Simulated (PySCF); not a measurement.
These 3 structures share the formula C2H6GeSi. The calculation used PBE0-D3(BJ)/def2-SVP geometry optimisation, gas phase (PySCF). Energies are electronic, without zero-point or thermal terms, for one conformer each. No frequencies were run at this level. Point groups hold within 0.08 Å.

Task: Order them by energy at this level, lowest first, and give relative energies in kJ/mol.
A. `C#C[SiH2][GeH3]`
B. `C#[C][GeH2][SiH3]`
C. `[SiH3]C#[C][GeH3]`

Result: A (0.0), C (5.9), B (19.1).

As drawn, the lowest has an Si–C bond, which the highest lacks. Neighbours about 10 kJ/mol apart or less (C#C[SiH2][GeH3] and [SiH3]C#[C][GeH3]) can change places with a better method, another conformer or zero-point energy.

```json
{"SMILES": "C#C[SiH2][GeH3]", "E (Eh)": "-2445.35511", "E rel (kJ/mol)": "0.0", "dipole (D)": "0.43", "point group": "Cs", "A, B, C (MHz)": "7960, 1500, 1302"}
{"SMILES": "[SiH3]C#[C][GeH3]", "E (Eh)": "-2445.35287", "E rel (kJ/mol)": "5.9", "dipole (D)": "0.50", "point group": "near C3v", "A, B, C (MHz)": "40850, 844.3, 844.3"}
{"SMILES": "C#[C][GeH2][SiH3]", "E (Eh)": "-2445.34785", "E rel (kJ/mol)": "19.1", "dipole (D)": "0.23", "point group": "near Cs", "A, B, C (MHz)": "5798, 2093, 1598"}
```

Task: How do the relative energies change in single points at KT3/pcSseg-2 (no added dispersion term) on the same geometries?

Result: 
```
           SMILES  PBE0-D3(BJ)/def2-SVP (kJ/mol)  KT3/pcSseg-2 (kJ/mol)  shift
  C#C[SiH2][GeH3]                            0.0                    0.0    0.0
[SiH3]C#[C][GeH3]                            5.9                    3.4   -2.5
C#[C][GeH2][SiH3]                           19.1                   20.4   +1.3
```

Each column counts from its own lowest isomer. The order is unchanged; the largest shift is 2.5 kJ/mol.

Task: As an exercise, what shares would exp(−E/RT) give at 500 K from these electronic energies alone (no entropy, no degeneracies)?

Result: RT = 4.157 kJ/mol: C#C[SiH2][GeH3] 79.8 %, [SiH3]C#[C][GeH3] 19.4 %, C#[C][GeH2][SiH3] 0.8 %.

Wall time of the runs with 10 atoms in the input: PBE0-D3(BJ)/def2-SVP geometry optimisation (3 runs), 17 s each; KT3/pcSseg-2 NMR shielding (3 runs), 28 to 38 s each. They ran on one thread (processor not recorded). The times give a sense of scale, and aren't a controlled comparison.
